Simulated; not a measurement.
Reaction (cleavage of the Si–Al bond): `F[SiH2][AlH][GeH3]` + `CN[SiH2]F` → `CN([SiH2]F)[SiH2]F` + `[AlH2][GeH3]`

Program: an electronic-structure code. Geometries: PBE0-D4/def2-TZVP. ΔE: electronic, gas phase. CCSD(T)/CBS is the MP2 limit (def2-TZVPP, def2-QZVPP) plus CCSD(T) − MP2 in def2-TZVPP, frozen cores. DFT in def2-TZVPP. B3LYP here is the variant with VWN-RPA as its local correlation; programs differ in this. For Ge outer-core shells are correlated without core-valence functions, which leaves a few kJ/mol of doubt a bond. Scalar relativity is left out up to krypton. One conformer a species, not always the lowest.

```tsv
level	ΔE (kJ/mol)
r2SCAN	-71.3
B3LYP	-66.5
CCSD/def2-TZVPP	-80.3
MP2/def2-QZVPP	-89.6
```

Problem. What does CCSD(T)/CBS give? (Best estimate.)

Solution. The program gave: -79.0 kJ/mol. The listed levels differ from it by 7.7, 12.5, -1.3, -10.6 kJ/mol.

Largest T1 diagnostic among the species: 0.012.

The D4 term adds −8.6 kJ/mol with B3LYP and −4.6 kJ/mol with PBE0; it sums over pairs of atoms, weighted by their polarisabilities, and B3LYP, whose exchange is more repulsive, gets the larger term. From PBE to PBE0 (25 % exact exchange), in def2-TZVPP and without D4, ΔE moves by −7.4 kJ/mol.

CCSD(T)/CBS has its own doubt, a few kJ/mol and more with outer-core shells, so smaller differences from it don't rank the levels.

Wall times of runs on species here (7 to 13 atoms): PBE0-D4/def2-TZVPP single point (4 runs), 1.2 to 11 s each on 2 to 4 threads, plus one NVIDIA H100 GPU for one of the runs; PBE0-D4/def2-TZVP vibrational analysis (2 runs), 31 s to 3.2 min each on 2 threads. They ran on AMD EPYC 7R13 or Arm Neoverse V1 (where recorded). Some hosts and some GPUs were shared, so the times are rough. The program was a development build.
